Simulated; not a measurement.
The numbers below are computed, except where a source is named.
Species: the flerovium ion Fl0.75+. Configuration: [Rn] 5f14 6d(up 5, down 4.25) 7s2 7p2 (fractional occupations, a model configuration). Level of theory: scalar-relativistic Kohn-Sham, r2SCAN, spin-polarised, spherical densities, finite nucleus; open shells are filled with parallel spins first (spin-orbit coupling, left out, can overturn this in heavy ions); meta-GGA in the generalised Kohn-Sham scheme; Fermi nuclear charge, rms radius 6.1 fm (estimated from 0.836 A^(1/3) + 0.57 fm) (a radial shooting solver on a logarithmic mesh with Libxc functionals).

X-ray form factor f0, the Fourier transform of the density (f0(0) = 113.25):

sin(theta)/lambda (1/angstrom)  f0 (electrons)
0.05                                   111.804
0.1                                    108.018
0.15                                   102.993
0.2                                     97.592
0.25                                    92.257
0.3                                     87.181
0.4                                     78.057
0.5                                     70.314
0.6                                     63.756
0.8                                     53.342
1                                       45.576
1.25                                    38.496
1.5                                     33.319
2                                       25.576

Cost: the calculation behind this needed 0.31 s (wall time) on one thread (processor not recorded).
